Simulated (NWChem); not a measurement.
Isomers of C4H3NO, each optimised at PBE0/def2-SVP with NWChem, gas phase unless a solvent is named. Flexible species stand in one conformer each, which need not be the lowest. 

A: C1=C(C#N)OC1
B: O=C1C=CC=N1
C: C(#C)/C=N/C=O

Rank them by orbital gap (eV), PBE0/def2-SVP, lowest first.

B (4.60), C (5.28), A (5.90)
